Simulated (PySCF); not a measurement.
**The 24-electron isoelectronic series, spin-free X2C**

Calculated with PySCF 2.14 from differences of total energies of unrestricted determinants, without spin-orbit coupling. Each ion has its own even-tempered basis scaled to its charge (16s13p7d4f3g for the first); frozen: [Ne]. Ionisation energies in eV.

```json
{"ion": "No⁷⁸⁺", "configuration": "[Ar] 3d6 (5D)", "UHF": "10578.2", "LDA": "10578.7", "PBE": "10581.6", "PBE0": "10581.3", "r2SCAN": "10582.2", "MP2 (outer shells)": "10579.5", "NIST (with spin-orbit, Breit and QED)": "10470 ± 120 (t)"}
{"ion": "Lr⁷⁹⁺", "configuration": "[Ar] 3d6 (5D)", "UHF": "10839.2", "LDA": "10839.7", "PBE": "10842.6", "PBE0": "10842.4", "r2SCAN": "10843.2", "MP2 (outer shells)": "10840.6", "NIST (with spin-orbit, Breit and QED)": "10720 ± 140 (t)"}
{"ion": "Rf⁸⁰⁺", "configuration": "[Ar] 3d6 (5D)", "UHF": "11103.6", "LDA": "11104.0", "PBE": "11107.0", "PBE0": "11106.8", "r2SCAN": "11107.6", "MP2 (outer shells)": "11104.9", "NIST (with spin-orbit, Breit and QED)": "10980 ± 150 (t)"}
{"ion": "Db⁸¹⁺", "configuration": "[Ar] 3d6 (5D)", "UHF": "11371.4", "LDA": "11371.7", "PBE": "11374.8", "PBE0": "11374.5", "r2SCAN": "11375.4", "MP2 (outer shells)": "11372.7", "NIST (with spin-orbit, Breit and QED)": "11240 ± 160 (t)"}
{"ion": "Sg⁸²⁺", "configuration": "[Ar] 3d6 (5D)", "UHF": "11642.4", "LDA": "11642.7", "PBE": "11645.8", "PBE0": "11645.6", "r2SCAN": "11646.4", "MP2 (outer shells)": "11643.7", "NIST (with spin-orbit, Breit and QED)": "11510 ± 170 (t)"}
{"ion": "Bh⁸³⁺", "configuration": "[Ar] 3d6 (5D)", "UHF": "11916.7", "LDA": "11917.0", "PBE": "11920.2", "PBE0": "11919.9", "r2SCAN": "11920.8", "MP2 (outer shells)": "11918.1", "NIST (with spin-orbit, Breit and QED)": "11780 ± 190 (t)"}
{"ion": "Hs⁸⁴⁺", "configuration": "[Ar] 3d6 (5D)", "UHF": "12194.5", "LDA": "12194.7", "PBE": "12198.0", "PBE0": "12197.7", "r2SCAN": "12198.6", "MP2 (outer shells)": "12195.9", "NIST (with spin-orbit, Breit and QED)": "12040 ± 200 (t)"}
{"ion": "Mt⁸⁵⁺", "configuration": "[Ar] 3d6 (5D)", "UHF": "12475.6", "LDA": "12475.7", "PBE": "12479.1", "PBE0": "12478.8", "r2SCAN": "12479.7", "MP2 (outer shells)": "12476.9", "NIST (with spin-orbit, Breit and QED)": "12320 ± 220 (t)"}
```

Each ion has its own basis, which adds noise of up to about 0.1 % along the series.

NIST values marked (s) are semi-empirical, (t) theoretical. Open shells are high-spin determinants of the terms that Hund's rules give; for the heavier ions, far from LS coupling, these are not the ground levels.

Spin-orbit coupling of the open shells is absent from the calculated values and included in NIST's; it grows fast with Z.
